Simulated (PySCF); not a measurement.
## Radial density of Ra⁴²⁺ (radium, charge +42)

B3LYP, [Kr] 4d10, closed-shell 1S. All numbers are calculated (PySCF 2.14, the non-relativistic Hamiltonian (point nucleus), in an uncontracted even-tempered set (18 s from 4.7 bohr⁻², ratio 2.5; 12 p from 6.1 bohr⁻², ratio 2.5; 9 d from 6.1 bohr⁻², ratio 2.5; 4 f from 31 bohr⁻², ratio 2.7; 3 g from 47 bohr⁻², ratio 2.7)).

| r (bohr) | 4πr²ρ (e/bohr) |
| --- | --- |
| 0.000245 | 0.3548 |
| 0.000412 | 0.9746 |
| 0.000693 | 2.624 |
| 0.00117 | 6.832 |
| 0.00196 | 16.81 |
| 0.00330 | 37.60 |
| 0.00555 | 71.82 |
| 0.00933 | 106.4 |
| 0.0157 | 111.7 |
| 0.0264 | 109.5 |
| 0.0444 | 156.2 |
| 0.0747 | 144.8 |
| 0.126 | 150.5 |
| 0.211 | 75.06 |
| 0.355 | 72.90 |
| 0.598 | 7.029 |
| 1.01 | 0.01771 |

A non-relativistic calculation at this Z misses sizeable relativistic shifts. Spin-orbit coupling, which splits the p, d and f shells strongly at this Z, is absent.
